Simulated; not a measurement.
**Two structures, one formula**

The two ends of one reaction step of CH5BCl2O, singlet (PBE0-D4/def2-TZVP).

A:

```json
{"atom": "B1", "x (Å)": "-1.6227", "y (Å)": "-0.1040", "z (Å)": "-0.7650"}
{"atom": "C2", "x (Å)": "1.6185", "y (Å)": "0.4017", "z (Å)": "0.6725"}
{"atom": "Cl3", "x (Å)": "-1.0021", "y (Å)": "-0.6461", "z (Å)": "-2.3226"}
{"atom": "Cl4", "x (Å)": "-1.9365", "y (Å)": "1.5915", "z (Å)": "-0.4993"}
{"atom": "H5", "x (Å)": "0.7692", "y (Å)": "0.0281", "z (Å)": "1.2444"}
{"atom": "O6", "x (Å)": "-1.8677", "y (Å)": "-0.9709", "z (Å)": "0.2280"}
{"atom": "H7", "x (Å)": "1.5122", "y (Å)": "0.1207", "z (Å)": "-0.3754"}
{"atom": "H8", "x (Å)": "1.6561", "y (Å)": "1.4875", "z (Å)": "0.7520"}
{"atom": "H9", "x (Å)": "2.5392", "y (Å)": "-0.0257", "z (Å)": "1.0689"}
{"atom": "H10", "x (Å)": "-1.6662", "y (Å)": "-1.8826", "z (Å)": "-0.0035"}
```

B:

B1  (-0.233, 0.061, -0.426)
C2  (1.116, 0.666, 0.103)
Cl3  (-0.085, -1.131, -1.819)
Cl4  (-1.616, 1.253, -0.645)
H5  (-0.953, -1.803, 0.369)
O6  (-0.852, -0.931, 0.781)
H7  (1.551, 1.318, -0.658)
H8  (0.963, 1.266, 1.004)
H9  (1.848, -0.114, 0.325)
H10  (-1.739, -0.585, 0.966)
(Å)

Basis: def2-TZVPP; cores frozen in the correlated methods. B3LYP uses VWN-RPA correlation.

Q: Which structure is lower at CCSD(T), and by how much? (To be estimated.)

A: Computed: A, by 0.980 eV (electronic energy, against the other). By their contacts, A is a complex of BHCl₂O ([OH][B]([Cl])[Cl]) + CH₄ and B is CH₅BCl₂O ([CH3][B]([OH2])([Cl])[Cl]).

All methods give the same order:

| method | E(B) − E(A) (eV) |
| --- | --- |
| SPW92 | 0.602 |
| PBE-D4 | 0.928 |
| BLYP-D4 | 1.117 |
| r2SCAN-D4 | 0.977 |
| B97M-V | 1.058 |
| PBE0-D4 | 0.898 |
| B3LYP-D4 | 1.083 |
| r2SCAN0-D4 | 0.939 |
| BHLYP-D4 | 1.070 |
| CAM-B3LYP-D4 | 1.031 |
| wB97X-V | 0.946 |
| wB97M-V | 0.930 |
| B2PLYP | 1.087 |
| PBE-QIDH | 0.891 |
| RPA on PBE | 1.031 |
| HF | 1.356 |
| MP2 | 0.930 |
| CCSD | 1.021 |
| CCSD(T) | 0.980 |

T1 diagnostic: at most 0.011.

Labels in which every atom is bracketed show which atoms are joined, not bond orders.

For scale, one of the runs: CCSD(T)/def2-TZVPP, 247 basis functions, launched by `dft run in.yaml --threads 4 --pin off --events-out ev --progress --plain --max-ram 9574MiB`. Hardware: 4 CPU threads of an Intel Xeon, shared host. Wall time 3.2 min; peak host memory 5.1 GiB.
